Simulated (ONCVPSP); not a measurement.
# caesium: ONCV pseudisation with BLYP, scalar-relativistic reference atom.

Cs, optimised norm-conserving Vanderbilt (ONCV), made with ONCVPSP 4.0.1 (BLYP, scalar-relativistic). Core [Kr] 4d10, reference 5s2 5p6 6s1. Waves: 5s+6s: rc 3.35 bohr, ncon 3, nbas 6, qcut 3 1/bohr, 2 projectors; 5p: rc 3.25 bohr, ncon 3, nbas 8, qcut 3.4 1/bohr, 2 projectors, debl 2.4 Ha; d scattering state at 0.16 Ha: rc 3.20 bohr, ncon 4, nbas 8, qcut 2.9 1/bohr, 2 projectors, debl 0.3 Ha. Local part: polynomial inside 2.05 bohr (lpopt 5, dvloc0 0 Ha). Core correction: polynomial model core, fcfact 0.35.

In the d channel the program set the typed energies aside and used 0.050, 0.350 Ha.

All-electron outer shells of the reference configuration (BLYP, scalar-relativistic, ld1.x):

```json
{"shell": "5s", "level (eV)": "-26.50", "outermost node (bohr)": "0.82", "outermost maximum (bohr)": "1.54"}
{"shell": "5p", "level (eV)": "-13.25", "outermost node (bohr)": "0.89", "outermost maximum (bohr)": "1.79"}
{"shell": "6s", "level (eV)": "-2.02", "outermost node (bohr)": "2.11", "outermost maximum (bohr)": "4.68"}
```

Problem. Does the generator finish with these settings?

Solution. Yes, a potential is produced and its reference levels are reproduced.

Problem. Estimate the cutoffs (Ha) at which the residual kinetic energy of the hardest occupied pseudo-wave falls to 1 and 0.1 mHa per electron.

Solution. 3.9 Ha and 4.8 Ha.

Problem. Does the potential have ghost states?

Solution. No bound ghost flagged; GHOST(+) flagged for s at 36.0 eV.

Problem. Which valence shell sets the plane-wave cutoff?

Solution. 5p: 4 Ha for 1 mHa per electron, against 2 Ha for 5s.

Problem. Tests: 5s2 5p6 6s0; 5s2 5p6 6s0.5; 5s2 5p6 6s0 6p1; 5s1 5p6 6s1. Which has the largest error in its energy relative to the reference configuration, and how large is it?

Solution. 5s1 5p6 6s1, with -305 meV (all-electron minus pseudo) on +31.47 eV.

The ONCVPSP run behind this took 4.9 s (wall time) on one thread (processor not recorded).
